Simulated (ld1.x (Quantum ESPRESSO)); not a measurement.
# PW91 PAW dataset for Zn (Z = 30), scalar-relativistic all-electron reference.

Input for ld1.x (Quantum ESPRESSO) 7.5:

```
&input
   title='Zn', zed=30., rel=1, dft='PW91', iswitch=3,
   config='[Ar] 3d10 4s0 4p0',
   nld=3, rlderiv=1.60, eminld=-13.0, emaxld=5.0, deld=0.04
 /
 &inputp
   pseudotype=3, lpaw=.true., tm=.true., lloc=-1, rcloc=1.25,
   nlcc=.true., new_core_ps=.true.,
   which_augfun='BESSEL', rmatch_augfun=0.85,
   file_pseudopw='Zn.UPF', file_wfcaegen='ae.wfc', file_wfcncgen='nc.wfc', file_beta='beta', file_chi='chi', file_wfcusgen='us.wfc'
 /
6
3S  1  0   2.00   0.00  0.90  1.00  0.0
4S  2  0   0.00   0.00  0.90  1.00  0.0
3P  2  1   6.00   0.00  1.35  1.45  0.0
4P  3  1   0.00   0.00  1.35  1.45  0.0
3D  3  2  10.00   0.00  1.15  1.45  0.0
3D  3  2   0.00  -0.15  1.15  1.45  0.0
 &test
   configts(1)='3s2 3p6 3d10 4s0 4p0'
 /
```

Command:

```bash
ld1.x < Zn.in > Zn.out
```

Resulting log (shortened: banner, matrices, multipoles, cross overlaps and the repeated all-electron block are left out):

```
Program LD1 v.7.5
     --------------------------- All-electron run ----------------------------

     Zn
     scalar relativistic calculation

     atomic number is 30.00
     dft =PW91   lsd =0 sic =0 latt =0  beta=0.20 tr2=1.0E-14
     Exchange-correlation= PW91
                           (   1   4   2   2   0   0   0)
     mesh =1201 r(mesh) =  99.36527 a.u. xmin = -7.00 dx = 0.01250
     1 Ry =  13.60569312 eV, c = 137.03599908

     n l     nl                  e(Ry)          e(Ha)          e(eV)
     1 0     1S 1( 2.00)      -701.8190      -350.9095     -9548.7342
     2 0     2S 1( 2.00)       -86.6645       -43.3322     -1179.1300
     2 1     2P 1( 6.00)       -75.3411       -37.6705     -1025.0674
     3 0     3S 1( 2.00)       -11.0357        -5.5178      -150.1481
     3 1     3P 1( 6.00)        -7.6731        -3.8365      -104.3973
     3 2     3D 1(10.00)        -2.2762        -1.1381       -30.9688
     4 0     4S 1( 0.00)        -1.7010        -0.8505       -23.1438
     4 1     4P 1( 0.00)        -1.1626        -0.5813       -15.8186

     final scf error:  6.4E-15 reached in  29 iterations

     Etot =   -3590.807103 Ry,   -1795.403551 Ha,  -48855.419505 eV

     Ekin =    3647.966866 Ry,    1823.983433 Ha,   49633.117698 eV
     Encl =   -8609.431444 Ry,   -4304.715722 Ha, -117137.282192 eV
     Eh   =    1513.684480 Ry,     756.842240 Ha,   20594.726515 eV
     Exc  =    -143.027004 Ry,     -71.513502 Ha,   -1945.981525 eV

     normalization and overlap integrals

     s(1S/1S) =  1.000000  <r> =   0.0503  <r2> =    0.0034  r(max) =   0.0329
     s(2S/2S) =  1.000000  <r> =   0.2262  <r2> =    0.0604  r(max) =   0.1894
     s(2P/2P) =  1.000000  <r> =   0.1982  <r2> =    0.0482  r(max) =   0.1513
     s(3S/3S) =  1.000000  <r> =   0.6817  <r2> =    0.5372  r(max) =   0.5908
     s(3P/3P) =  1.000000  <r> =   0.7138  <r2> =    0.6021  r(max) =   0.5908
     s(3D/3D) =  1.000000  <r> =   0.8800  <r2> =    1.0198  r(max) =   0.5691
     s(4S/4S) =  1.000000  <r> =   2.2255  <r2> =    5.6367  r(max) =   1.8895
     s(4P/4P) =  1.000000  <r> =   2.6963  <r2> =    8.2846  r(max) =   2.3078

     ------------------------ End of All-electron run ------------------------

     --------------------- Generating PAW atomic setup --------------------

      Generating local potential from pseudized AE potential:
      Matching radius rcloc =   1.2500

      Local pseudo, rcloc= 1.251 Estimated cut-off energy=    15.10 Ry

      Computing core charge for nlcc:

       r > 0.31 : true rho core
      Core charge pseudized with two Bessel functions
      Integrated core pseudo-charge :   7.67
      Wfc-us  3S rcutus= 0.999  Estimated cut-off energy=    52.59 Ry
      Wfc-us  4S rcutus= 0.999  Estimated cut-off energy=   102.75 Ry
      Wfc-us  3P rcutus= 1.453  Estimated cut-off energy=    41.18 Ry
      Wfc-us  4P rcutus= 1.453  Estimated cut-off energy=    78.51 Ry
      Wfc-us  3D rcutus= 1.453  Estimated cut-off energy=    55.61 Ry
      Wfc-us  3D rcutus= 1.453  Estimated cut-off energy=    98.85 Ry

     Required augmentation: BESSEL   radius:    0.850000
     Suggested rho cutoff for augmentation: 134.34 Ry

     Estimated PAW energy = -548.629341 Ryd

     ------------------- End of pseudopotential generation -------------------

     Computing logarithmic derivative in   1.59611
     Computing logarithmic derivative in   1.59611
     Computing the partial wave expansion
     R is outside the sphere for l=    0 j= 0.00
     R is outside the sphere for l=    0 j= 0.00
     R is outside the sphere for l=    1 j= 0.00
     R is outside the sphere for l=    1 j= 0.00
     R is outside the sphere for l=    2 j= 0.00
     R is outside the sphere for l=    2 j= 0.00

     ---------------------- Testing the pseudopotential ----------------------

     Zn
     scalar relativistic calculation

     atomic number is 30.00   valence charge is 20.00
     dft = SLA  PW   GGX  GGC   lsd =0 sic =0 latt =0  beta=0.20 tr2=1.0E-14
     mesh =1201 r(mesh) =  99.36527 xmin = -7.00 dx = 0.01250

     n l     nl             e AE (Ry)        e PS (Ry)    De AE-PS (Ry)
     1 0     3S   1( 2.00)      -11.03569      -11.03569        0.00000
     2 1     3P   1( 6.00)       -7.67306       -7.67306       -0.00000
     3 2     3D   1(10.00)       -2.27617       -2.27617        0.00000
     2 0     4S   1( 0.00)       -1.70104       -1.70103       -0.00001
     3 1     4P   1( 0.00)       -1.16265       -1.16264       -0.00000

     eps = 8.8E-16  iter =  6

     Etot =   -3590.807103 Ry,   -1795.403551 Ha,  -48855.419505 eV
     Etotps =  -548.629267 Ry,    -274.314634 Ha,   -7464.481452 eV

     Ekin =     500.707534 Ry,     250.353767 Ha,    6812.473046 eV
     Encl =   -1280.081070 Ry,    -640.040535 Ha,  -17416.390211 eV
     Ehrt =     373.771273 Ry,     186.885636 Ha,    5085.417233 eV
     Ecxc =    -143.027004 Ry,     -71.513502 Ha,   -1945.981520 eV
     (Ecc =     -48.676605 Ry,     -24.338302 Ha,    -662.278944 eV)

     ---------------------- End of pseudopotential test ----------------------
```

Generation and configuration tests took about 2.6 s on one core of a shared server CPU.

Transferability test of the new file with ld1.x, input:

```
&input
   title='Zn', zed=30., rel=1, dft='PW91', iswitch=2,
   config='[Ar] 3d10 4s0 4p0'
 /
 &test
   file_pseudo='Zn.UPF', nconf=8,
   configts(1)='3s2 3p6 3d10 4s0 4p0',
   configts(2)='3s2 3p6 3d10 4s2 4p0',
   configts(3)='3s2 3p6 3d10 4s1 4p0',
   configts(4)='3s2 3p6 3d9 4s0 4p0',
   configts(5)='3s2 3p6 3d9 4s2 4p1',
   configts(6)='3s2 3p6 3d10 4s0 4p1',
   configts(7)='3s2 3p5 3d10 4s2 4p0',
   configts(8)='3s1 3p6 3d10 4s2 4p0'
 /
```

```bash
ld1.x < Zn.test.in > Zn.test.out
```

Pseudopotential blocks of its output, shortened (energy terms left out; the distinct warnings before each block abridged to one line each):

```
     ---------------------- Testing the pseudopotential ----------------------

     n l     nl             e AE (Ry)        e PS (Ry)    De AE-PS (Ry)
     1 0     3S   1( 2.00)      -11.03569      -11.03569        0.00000
     2 1     3P   1( 6.00)       -7.67306       -7.67306       -0.00000
     3 2     3D   1(10.00)       -2.27617       -2.27617        0.00000
     2 0     4S   1( 0.00)       -1.70104       -1.70103       -0.00001
     3 1     4P   1( 0.00)       -1.16265       -1.16264       -0.00000

     eps = 6.5E-16  iter =  6

     Etot =   -3590.807103 Ry,   -1795.403551 Ha,  -48855.419505 eV
     Etotps =  -548.629268 Ry,    -274.314634 Ha,   -7464.481452 eV

     ---------------------- End of pseudopotential test ----------------------

          ---------------------- Testing the pseudopotential ----------------------

     n l     nl             e AE (Ry)        e PS (Ry)    De AE-PS (Ry)
     1 0     3S   1( 2.00)       -9.49858       -9.49866        0.00008
     2 1     3P   1( 6.00)       -6.13412       -6.13389       -0.00022
     3 2     3D   1(10.00)       -0.75153       -0.75142       -0.00011
     2 0     4S   1( 2.00)       -0.44436       -0.44428       -0.00008
     3 1     4P   1( 0.00)       -0.08619       -0.08632        0.00013

     eps = 9.1E-15  iter = 17

     Etot =   -3592.899891 Ry,   -1796.449945 Ha,  -48883.893332 eV
     Etotps =  -550.722111 Ry,    -275.361056 Ha,   -7492.956044 eV
     dEtot_ae =      -2.092788 Ry
     dEtot_ps =      -2.092844 Ry,   Delta E=       0.000056 Ry

     ---------------------- End of pseudopotential test ----------------------

          ---------------------- Testing the pseudopotential ----------------------

     n l     nl             e AE (Ry)        e PS (Ry)    De AE-PS (Ry)
     1 0     3S   1( 2.00)      -10.21078      -10.21088        0.00010
     2 1     3P   1( 6.00)       -6.84737       -6.84732       -0.00005
     3 2     3D   1(10.00)       -1.46016       -1.46016        0.00000
     2 0     4S   1( 1.00)       -1.03419       -1.03409       -0.00010
     3 1     4P   1( 0.00)       -0.57641       -0.57648        0.00007

     eps = 2.1E-15  iter = 16

     Etot =   -3592.167691 Ry,   -1796.083845 Ha,  -48873.931244 eV
     Etotps =  -549.989931 Ry,    -274.994966 Ha,   -7482.994224 eV
     dEtot_ae =      -1.360588 Ry
     dEtot_ps =      -1.360664 Ry,   Delta E=       0.000076 Ry

     ---------------------- End of pseudopotential test ----------------------

          BEWARE! Errors in PS-KS equations
     Warning: n=1, l=0 expected 0 nodes, found 1
     Warning: n=2, l=0 expected 1 nodes, found 4
     Warning: n=2, l=1 expected 0 nodes, found 1
     ---------------------- Testing the pseudopotential ----------------------

     n l     nl             e AE (Ry)        e PS (Ry)    De AE-PS (Ry)
     1 0     3S   1( 2.00)      -12.57741      -12.81952        0.24211  !
     2 1     3P   1( 6.00)       -9.19946       -9.19946        0.00000
     3 2     3D   1( 9.00)       -3.73688       -3.73688        0.00000
     2 0     4S   1( 0.00)       -2.62570       -2.62570        0.00000
     3 1     4P   1( 0.00)       -1.97405       -1.97405        0.00000

     eps = 2.4E-17  iter =  4

     Etot =   -3587.819193 Ry,   -1793.909597 Ha,  -48814.766922 eV
     Etotps =  -209.526733 Ry,    -104.763366 Ha,   -2850.756428 eV
     dEtot_ae =       2.987910 Ry
     dEtot_ps =     339.102535 Ry,   Delta E=    -336.114625 Ry

     ---------------------- End of pseudopotential test ----------------------
```

The test run then stopped with an error in new_paw_hamiltonian: “negative rho”.
